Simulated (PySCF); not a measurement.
Telling isomers of C$_{7}$H$_{15}$NO$_{2}$ apart by NMR

Method: GFN2-xTB geometry, shielding tensors at PBE0/pcSseg-1 (GIAO), in PySCF 2.14.0 with density-fitted response routines (no solvent, fast rotation and ring inversion assumed for equivalent nuclei, non-relativistic Hamiltonian, one computed conformer).

Scale: ¹H (σ = 31.72 ppm) and ¹³C (σ = 186.93 ppm) against TMS (reference shieldings calculated alike). Where no couplings were computed, multiplicities follow the n + 1 count of equivalent neighbours, and m marks all less simple cases (inequivalent or close neighbours, rings, F or P nearby). Acid and N–H amide carbonyl carbons lie up to 10 ppm further downfield in solution (hydrogen bonding). Shifts are as computed. Against solution values, carbons near 30 ppm lie about +3 ppm off and those near 130 ppm about +5 ppm. Of 1211 compounds with measured shifts, 218 miss one by over three times the rms of a fit or turn the order of signals round; such compounds aren't used in these exercises. OH and NH positions are gas-phase values without hydrogen bonding to other molecules.

(1) Tabulate the signals of `CNC(=O)CCOC(C)C`, `CNC(=O)[C@H](C)OC(C)C` and their relative energies.

(2) What is the quickest way to tell CNC(=O)CCOC(C)C from CNC(=O)[C@H](C)OC(C)C?

Results:

(1) 
```json
{"SMILES": "CNC(=O)CCOC(C)C", "carbon types": "1×C 1×CH 2×CH2 3×CH3", "δC": "171.8, 76.6, 69.9, 41.0, 25.3, 23.8", "δH": "6.51 (br, 1H), 3.67 (t, 2H), 3.52 (sept, 1H), 3.02 (d, 3H), 2.34 (t, 2H), 1.24 (d, 6H)", "E rel. (kcal/mol)": "1.5"}
{"SMILES": "CNC(=O)[C@H](C)OC(C)C", "carbon types": "1×C 2×CH 4×CH3", "δC": "175.6, 79.4, 73.6, 26.1, 25.5, 23.2, 21.8", "δH": "5.93 (br, 1H), 3.78 (q, 1H), 3.36 (m, 1H), 3.10 (d, 3H), 1.29 (d, 3H), 1.19 (d, 3H), 1.14 (d, 3H)", "E rel. (kcal/mol)": "0.0"}
```

Energies are electronic energies at PBE0/pcSseg-1 on these geometries, without zero-point or thermal terms, each for the one conformer computed, which needn't be the lowest.

(2) Count the carbon signals: 6 against 7. The first has an sp3 CH2 bonded to O at 69.9 ppm, the second an amide carbonyl carbon (C) at 175.6 ppm. Their most deshielded carbons lie at 171.8 and 175.6 ppm.

Run times: of two timed runs behind this (PBE0/pcSseg-1 NMR shielding; inputs of 25 atoms), the shorter took 46 s of wall time and the longer 54 s, on one thread of Arm Neoverse V1 (where recorded). Some hosts were shared with other jobs, which can slow a run.
